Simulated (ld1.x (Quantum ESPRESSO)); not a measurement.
# Pseudopotential generation for neptunium: PAW, LDA (PZ), scalar-relativistic.

| Item | Value |
| --- | --- |
| Element | Np |
| Generator | ld1.x (Quantum ESPRESSO) 7.5 |
| Type | PAW |
| Functional | LDA (PZ) |
| Relativity | scalar-relativistic |
| Frozen core | [Xe] 4f14 5d10 |
| Valence charge | 15 |
| Reference configuration | 5f4 6s2 6p6 6d1 7s1.5 7p0 (charge +0.5) |
| Partial waves | 6s (bound): rcut 2.05, rcutus 2.20 bohr; 7s (bound): rcut 2.05, rcutus 2.20 bohr; 6p (bound): rcut 2.30, rcutus 2.75 bohr; 7p (bound, empty): rcut 2.30, rcutus 2.75 bohr; 6d (bound): rcut 1.80, rcutus 2.45 bohr; 6d channel at 0.45 Ry: rcut 1.80, rcutus 2.45 bohr; 5f (bound): rcut 1.20, rcutus 1.65 bohr; 5f channel at 1.45 Ry: rcut 1.20, rcutus 1.65 bohr |
| Local potential | all-electron potential smoothed inside 2.50 bohr (lloc = -1) |
| Core correction | Bessel-smoothed model core inside 0.80 bohr |
| Augmentation charge | PSQ, inside the norm-conserving radii |

(1) Does the generator finish with these settings?

## Answers

(1) No. ld1.x (Quantum ESPRESSO) 7.5 stopped with "new_paw_hamiltonian: negative rho": the spherical valence density built from the smooth waves and the augmentation charge turned negative at some radius.

The run behind this lasted 0.22 s of wall time on one thread (processor not recorded).
